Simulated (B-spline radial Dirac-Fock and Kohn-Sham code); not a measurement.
Calculated with an atomic code on a B-spline grid, using Dirac-Fock ΔSCF + Breit + QED. Free neutral atoms.

Problem. Order these X-ray lines by photon energy, lowest first.
A. Lu Mγ
B. Ac Mγ
C. Ru Lβ7
D. Eu Mγ
E. Zr Lγ2
F. Mo Lℓ

Solution. D (1343.9 eV), A (1829.9 eV), F (2013.7 eV), E (2507.7 eV), C (2841.7 eV), B (3277.2 eV).
